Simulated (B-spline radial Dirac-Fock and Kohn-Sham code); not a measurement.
# Subshell cross sections of Hs⁴⁺, photon energy 1720 eV

System: Hs⁴⁺, [Rn] 5f14 6d4 (predicted ground configuration).

Model: independent-particle photoionisation in a Dirac-Hartree-Slater potential with a Latter tail, all multipoles, thresholds from Dirac-Fock ΔSCF. Program: a radial finite-basis atomic code. The asymmetry parameter β is from the dipole term alone. Kinetic energies are from the vacuum level. Open shells are spread statistically over j, without multiplet splitting.

The last column is dσ/dΩ = σ/(4π) · [1 − (β/2) P₂(cos θ)] at θ = 0° from the beam of unpolarised light.

```tsv
subshell	electrons	binding (eV)	kinetic (eV)	σ (kb)	β	dσ/dΩ (kb/sr)
4d3/2	4	1493.1	226.9	157	-0.19	13.7
4d5/2	6	1393.2	326.8	257	0.30	17.4
4f5/2	6	916.0	804.0	469	0.69	24.5
4f7/2	8	887.9	832.1	?	?	?
5s	2	714.0	1006.0	9.99	0.74	0.502
5p1/2	2	611.1	1108.9	6.59	0.56	0.378
5p3/2	4	449.0	1271.0	39.8	0.88	1.77
5d3/2	4	297.7	1422.3	44.8	0.73	2.26
5d5/2	6	273.9	1446.1	67.8	1.19	2.17
5f5/2	6	96.46	1623.5	59.0	1.04	2.25
5f7/2	8	92.07	1627.9	74.2	1.07	2.75
6s	2	160.4	1559.6	2.64	0.93	0.112
6p1/2	2	123.5	1596.5	1.68	0.87	0.0757
6p3/2	4	90.98	1629.0	7.68	1.02	0.299
6d3/2	1.6	50.24	1669.8	2.29	0.85	0.105
6d5/2	2.4	47.97	1672.0	3.34	1.28	0.0959
```

Question: What are σ and β for 4f7/2?

Answer: σ = 598 kb, the largest of all subshells and 33 % of the total, and β = 0.74, which gives dσ/dΩ = 29.9 kb/sr.

Values without a named source are computed, but for edge energies of neutral atoms, which are taken from tables.
